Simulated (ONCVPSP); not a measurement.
## Hardness and transferability of assorted potentials

Generated with ld1.x 7.5 (TM, RRKJ, ultrasoft, PAW), atompaw 4.2 or ONCVPSP 4.0.1. The cutoff is in Ry: for ld1.x and atompaw files where the sum of valence levels is converged to 10 mRy in a Bessel basis, for ONCV files where the hardest occupied wave has 1 mHa per electron of residual kinetic energy. The error is the largest all-electron minus pseudo excitation energy over each file’s own four to seven test configurations (ionisations up to +4, promotions, holes and added fractions of an electron), all of which were solved. The labels leave out finer settings (local radius, basis sizes, second energies), which also bear on the numbers. Spin-polarised tests are not counted. The rows are a selection from randomly drawn settings: files with unsolved tests, undetermined cutoffs or missed reference levels are left out.

A true bound ghost makes a file unfit for plane-wave use even where its test errors are small: the radial tests pick states by their node count and pass the ghost by.

| element | potential | cutoff (Ry) | largest error (meV) | bound ghosts |
| --- | --- | --- | --- | --- |
| Al | ONCV, PBE, scalar-relativistic, rc 1.90/1.70 (sp), local smoothed, core correction yes, reference 3s1.5 3p1.5, qcut 2.9/4.6, projectors 2/1 | 18 | +26 | none |
| Ge | ONCV, PBE, scalar-relativistic, rc 1.65/1.40/1.40 (spd), local d, core correction yes, reference 4s2, qcut 4.4/4.9/7, projectors 2/2/0 | 18 | -88 | s |
| Ba | ONCV, PBE, scalar-relativistic, rc 2.90/2.90/2.25 (spd), local smoothed, core correction yes, reference 5s2 5p6 6s2, qcut 5.1/4/4.5, projectors 2/2/2 | 14 | -123 | none |
| Fr | ONCV, PBE, scalar-relativistic, rc 3.45/2.65/3.60 (spd), local smoothed, core correction no, reference 6s2 6p6 7s1, qcut 4/6.2/2.9, projectors 2/2/2 | 20 | -294 | none |

Fill in the row for Zr: ONCV, PBE, scalar-relativistic, rc 2.10/1.85/2.35/2.25 (spdf), local smoothed, core correction no, reference 4s2 4p6 4d2 5s2, qcut 6.3/8.9/6.6/5.1, projectors 2/1/2/2.

cutoff 39 Ry, largest error -187 meV, bound ghosts: none.

Fill in the row for Hf: ONCV, PBE, non-relativistic, rc 1.70/1.25/1.80 (spd), local smoothed, core correction yes, reference 5s2 5p6 5d2 6s2, qcut 6/6.4/5.3, projectors 2/2/1.

cutoff 89 Ry, largest error -100 meV, bound ghosts: s.

Fill in the row for Li: ONCV, LDA (Perdew-Zunger), scalar-relativistic, rc 1.25/1.05 (sp), local smoothed, core correction no, reference 1s2 2s1, qcut 8.1/7.2, projectors 2/2.

cutoff 53 Ry, largest error +1513 meV, bound ghosts: none.

Cost: 7 timed runs behind this took 1.6 to 4.5 s of wall time each (median 3.9 s), on one thread (processor not recorded).
